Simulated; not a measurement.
Consider the formal exchange of groups at the Si–O bond: `[OH][Ga]([Cl])[O][SiH3]` + `CC(F)(F)Cl` → `FC(F)([SiH3])Cl` + `C[O][Ga]([OH])[Cl]`.

Isolated molecules relaxed with PBE0-D4/def2-TZVP; ΔE leaves out vibrations. CBS: MP2 limit from def2 TZ/QZ plus the TZ coupled-cluster correction, frozen cores. For Ga outer-core shells are correlated without core-valence functions, which leaves a few kJ/mol of doubt a bond. Scalar relativity is left out up to krypton. One conformer a species, not always the lowest.

| species | CCSD(T)/CBS(def2) energy (Eh) |
| --- | --- |
| `[OH][Ga]([Cl])[O][SiH3]` | -2825.70879 |
| `CC(F)(F)Cl` | -737.27590 |
| `FC(F)([SiH3])Cl` | -988.27394 |
| `C[O][Ga]([OH])[Cl]` | -2574.62896 |

Q: Work out ΔE.

A: ΔE = (-988.27394) + (-2574.62896) − (-2825.70879) − (-737.27590) = 0.08179 Eh = +51.3 kcal/mol.

Largest T1 diagnostic among the species: 0.013.

In def2-TZVPP, CCSD(T) changes the Hartree–Fock value by −4.3 kcal/mol (the triples alone add −0.8 kcal/mol) and MP2 changes it by −2.3 kcal/mol. From PBE to PBE0 (25 % exact exchange), in def2-TZVPP and without D4, ΔE moves by +3.7 kcal/mol.

Wall-clock times of runs on species here (8 to 9 atoms): PBE0-D4/def2-TZVPP single point (4 runs), 2.1 to 6.5 s each on 2 to 4 threads; PBE0-D4/def2-TZVP vibrational analysis, 76 s on 4 threads. They ran on various AMD EPYC, Arm Neoverse and Intel Xeon processors. The hosts were shared with other jobs. The program was a development build.
